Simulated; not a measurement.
The numbers below are computed, except where a source is named.
Am VI, configuration [Rn] 5f4 (the NIST ground configuration).

Code: a radial shooting solver on a logarithmic mesh with Libxc functionals. Model: Dirac Kohn-Sham, BLYP, spin-unpolarised, spherical densities, finite nucleus; open shells fill j = l - 1/2 first; Fermi nuclear charge, rms radius 5.9048 fm.

Energy parts (Ry):
| part | energy |
|---|---|
| total | -60985.5271 |
| kinetic | 75919.4522 |
| electron-nucleus | -158127.7645 |
| Hartree | 22237.2964 |
| exchange-correlation | -1014.5112 |

Orbitals (lengths in bohr, moments of r in powers of bohr):
orbital  occ.  eigenvalue (Ry)   <1/r>
1s1/2       2        -9198.284   129.8
2s1/2       2        -1742.903   33.07
2p1/2       2        -1684.853   33.08
2p3/2       4        -1354.479   23.65
3s1/2       2        -447.9182   11.99
3p1/2       2        -420.9751   11.91
3p3/2       4        -344.2165   9.417
3d3/2       4        -301.1948   9.321
3d5/2       6        -285.9030   8.834
4s1/2       2        -119.5937   5.147
4p1/2       2        -107.2351   5.041
4p3/2       4        -86.89187   4.184
4d3/2       4        -67.14061   4.007
4d5/2       6        -63.43808   3.836
4f5/2       6        -37.44395   3.582
4f7/2       8        -36.45206   3.518
5s1/2       2        -30.39335   2.311
5p1/2       2        -25.45003   2.202
5p3/2       4        -20.41391   1.882
5d3/2       4        -13.11298   1.667
5d5/2       6        -12.35290   1.602
6s1/2       2         -7.84967   1.008
6p1/2       2         -6.30058  0.9135
6p3/2       4         -5.33712  0.7889
5f5/2       4         -4.48484   1.150
5f7/2       0         -4.37609   1.127

The highest occupied level is 5f5/2 at -61.019 eV. For comparison, the ionisation energy in NIST's Atomic Spectra Database is 68 eV (theoretical). In exact Kohn-Sham theory the highest level is minus the ionisation energy, but local and semilocal functionals leave it too shallow, through self-interaction and a potential that decays too fast; potentials with the right tail come closer. The density falls to 0.001 e/bohr^3 at r = 3.22 bohr. Summed over all electrons, <r^2> = 43.09 bohr^2, which gives a Langevin (diamagnetic) susceptibility term of -34.1 x 10^-6 cm^3/mol.

Beside tabulated values, note that spin-unpolarised runs miss the spin-polarisation part of the exchange energy of open shells.

Cost: the calculation behind this took 0.21 s on one thread (processor not recorded).
